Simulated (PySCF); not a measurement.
BeFHS. Atoms are numbered in the order given.

```xyz
4

Be     0.0179    -0.6693     0.0000
F     -0.0076    -2.0469     0.0000
S      0.0789     1.2370     0.0000
H     -1.2657     1.3073     0.0000
```
Charge 0, spin multiplicity 1.

Geometry optimised at r2SCAN-D4/def2-TZVP. Other conformers were not sampled.

Computed with M06-2X/def2-TZVPD in PySCF.

Mulliken values depend strongly on the basis, most of all with diffuse functions as here. ESP charges are fitted to the potential on shells at 1.4 to 2.0 van der Waals radii. Atomic charges (e):

```
atom  Mulliken    IAO  ESP fit  meta-Löwdin
----  --------  -----  -------  -----------
Be1       0.23   1.55     0.65         1.40
F2       -0.09  -0.87    -0.41        -0.81
S3       -0.29  -0.78    -0.38        -0.70
H4        0.15   0.10     0.14         0.10
```
